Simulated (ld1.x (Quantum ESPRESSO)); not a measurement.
# Scattering properties, TM potential for At

```
Element                 : astatine (At)
Generator               : ld1.x (Quantum ESPRESSO) 7.5
Type                    : norm-conserving Troullier–Martins (Kleinman–Bylander form)
Functional              : LDA (PZ)
Relativity              : scalar-relativistic
Frozen core             : [Xe] 4f14 5d10
Valence charge          : 7
Reference configuration : 6s2 6p5
Partial waves           : 6s (bound): rc 1.50 bohr; 6p (bound): rc 2.42 bohr; 6d channel at -0.15 Ry: rc 1.70 bohr
Local potential         : the d channel
Core correction         : none
```

The phase is arctan(r·u′/u) with u = r·R(r), unwrapped; energies in Ry, scanned from -3 to 5 Ry. A pole is an energy at which the radial function vanishes at the test radius. The pseudo phase is shifted by a multiple of π to meet the all-electron one at the reference energy, and phase errors are pseudo minus all-electron; the curves can meet again beyond the range given. Levels narrower than the energy grid can be missing from the lists of poles.

Task: For each channel, where are the poles, and over which energies does the pseudopotential scatter like the atom?

Result:

```
channel  radius (bohr)  reference energy (Ry)  poles, all-electron  poles, pseudo  unbroken range about the reference energy with phases within 0.05 rad  phase error 1 Ry above the reference energy (rad)
      s           2.65                  -1.45                -0.69          -0.68                                                              below 1.8                                             +0.003
      p           2.65                  -0.50                 1.09           1.08                                                              below 4.6                                             -0.001
      d           2.65                  -0.15          -2.87, 3.80           none                                                            -2.4 to 0.3                                             +0.340
```

Note: ghost states, extra bound levels that the all-electron valence spectrum of the same l lacks: s at -1309.4 eV, p at -660.2 eV, d at -1.87 eV. A true bound ghost makes a file unfit for plane-wave use.

Phases in the p channel:

```
E (Ry)  all-electron  pseudo
 -3.00         1.300   1.299
 -2.52         1.257   1.256
 -2.04         1.188   1.187
 -1.56         1.054   1.053
 -1.08         0.694   0.692
 -0.60        -0.433  -0.433
 -0.12        -1.196  -1.196
  0.36        -1.428  -1.428
  0.84        -1.534  -1.535
  1.32        -1.600  -1.601
  1.80        -1.651  -1.653
  2.28        -1.700  -1.701
  2.76        -1.752  -1.754
  3.24        -1.820  -1.822
  3.72        -1.926  -1.925
  4.20        -2.131  -2.119
  4.68        -2.662  -2.590
```

Run time: the calculation behind this took 3.8 s of wall time on one thread (processor not recorded).
